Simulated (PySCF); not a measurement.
Mean harmonic wavenumber (cm⁻¹) of eight silicon and germanium compounds: PBE-D3(BJ) beside B3LYP-D3(BJ), computed with PySCF for isolated molecules in the bases named; differences from unrounded values. The eight are the first of their class met in an unordered collection, after screening for sound electronic states; none was chosen by its value. Each level has its own optimised geometry.

```
molecule                                                       basis  B3LYP-D3(BJ)  PBE-D3(BJ)  difference
----------------------------------------------------------  --------  ------------  ----------  ----------
C₂H₆F₂OSi, SMILES [SiH3]C(F)(OC)F                           def2-SVP          1158        1121         -37
Ge(F)(Br)(OH)2 (BrFGeH₂O₂), SMILES [F][Ge]([OH])([OH])[Br]  def2-SVP           890         865         -25
C₂H₉NSi₃, SMILES [Si@@H]1([SiH3])[SiH2]C=NC1                def2-SVP          1117        1081         -36
C₂H₉NOSi₂, SMILES O[SiH2]/C=N\[SiH2]C                       def2-SVP          1196        1160         -35
C₂H₅FO₂Si, SMILES OC(=O)[Si@@H](F)C                         def2-SVP          1182        1148         -34
Si(F)(OH)(NH2)2 (FH₅N₂OSi), SMILES O[Si](N)(N)F             def2-SVP          1274        1245         -29
Ge(H)3(OSiH3) (GeH₆OSi), SMILES [O]([SiH3])[GeH3]           def2-SVP          1100        1066         -34
C₂H₆F₂OSi, SMILES COC[SiH](F)F                              def2-SVP          1237        1200         -37
```

PBE-D3(BJ) lies below B3LYP-D3(BJ) in 8 and above it in 0 of the eight; the mean signed difference is -33 and the largest -37 cm⁻¹.
